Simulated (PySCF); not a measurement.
Isomers of [C7H8O3P]- (charge -1), one GFN2-xTB conformer each. Single-point energies are computed at PBE0/pcSseg-1 (PySCF, gas phase, no added dispersion term), electronic only.

```
                     SMILES  GFN2-xTB relative energy (kcal/mol)
  Cc1ccccc1[P@@](=O)([O-])O                                  0.0
 O=[P@]([O-])(c1ccco1)C1CC1                                 37.9
Cc1cccc([P@@](=O)([O-])O)c1                                  1.8
```

Conformers: `[CH3:1][c:2]1[cH:3][cH:4][cH:5][cH:6][c:7]1[P@@:8](=[O:9])([O-:10])[OH:11]` (charge -1) with C6–C7–P8–O9 -124°, C7–P8–O11–H -95°; `[O:1]=[P@:2]([O-:3])([c:4]1[cH:5][cH:6][cH:7][o:8]1)[CH:9]1[CH2:10][CH2:11]1` (charge -1) with O1–P2–C4–C5 31°, O1–P2–C9–C10 -41°; `[CH3:1][c:2]1[cH:3][cH:4][cH:5][c:6]([P@@:7](=[O:8])([O-:9])[OH:10])[cH:11]1` (charge -1) with C5–C6–P7–O8 172°, C6–P7–O10–H 93°.

**Question.** What does PBE0/pcSseg-1 give for the same structures?

**Answer.** 
```json
{"SMILES": "Cc1ccccc1[P@@](=O)([O-])O", "PBE0/pcSseg-1 E (Eh)": "-837.98060", "PBE0/pcSseg-1 (kcal/mol)": "0.0", "GFN2-xTB (kcal/mol)": "0.0", "point group": "C1"}
{"SMILES": "Cc1cccc([P@@](=O)([O-])O)c1", "PBE0/pcSseg-1 E (Eh)": "-837.97839", "PBE0/pcSseg-1 (kcal/mol)": "1.4", "GFN2-xTB (kcal/mol)": "1.8", "point group": "C1"}
{"SMILES": "O=[P@]([O-])(c1ccco1)C1CC1", "PBE0/pcSseg-1 E (Eh)": "-837.88428", "PBE0/pcSseg-1 (kcal/mol)": "60.4", "GFN2-xTB (kcal/mol)": "37.9", "point group": "C1"}
```

Both levels put the same isomer lowest; measured from each level's own lowest isomer, the values differ by up to 22.5 kcal/mol (O=[P@]([O-])(c1ccco1)C1CC1: 37.9 against 60.4). As drawn, the lowest has an O–H bond, which the highest lacks; the highest has a three-membered ring, which the lowest lacks. Neighbours under 5.0 kcal/mol apart (Cc1ccccc1[P@@](=O)([O-])O and Cc1cccc([P@@](=O)([O-])O)c1) can change places with a better method, another conformer or zero-point energy.

Cost: 3 timed runs behind this (PBE0/pcSseg-1 NMR shielding; inputs of 19 atoms) needed 59 s to 2.6 min of wall time each, on one thread of Arm Neoverse N1 or Arm Neoverse V1 (where recorded). Some hosts were shared with other jobs.
